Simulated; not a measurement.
Coulomb parameter of the 4d shell of neutral palladium in the model configuration [Kr] 4d8.5 5s1.5, as a second difference U = [E(n + 0.5) + E(n - 0.5) - 2 E(n)] / (0.5)^2 with all orbitals relaxed. "Bare": the charge of the atom changes with n. "Screened": the 5s shell takes up the change at fixed total charge, which measures U(4d,4d) + U(5s,5s) - 2 U(4d,5s). All-electron calculation, scalar-relativistic Kohn-Sham, PBE, spin-unpolarised, spherical densities, point nucleus. Program: a radial shooting solver on a logarithmic mesh with Libxc functionals. Estimate both.

Answer. U(bare) = 10.393 eV, U(screened by 5s) = 1.922 eV, against the Slater integral F0(4d,4d) = 17.079 eV with frozen orbitals. The step up makes a negative ion, whose loosely bound charge lowers the bare value.

Timing: 5 timed runs behind this needed 0.11 s of wall time each, on one thread (processor not recorded).
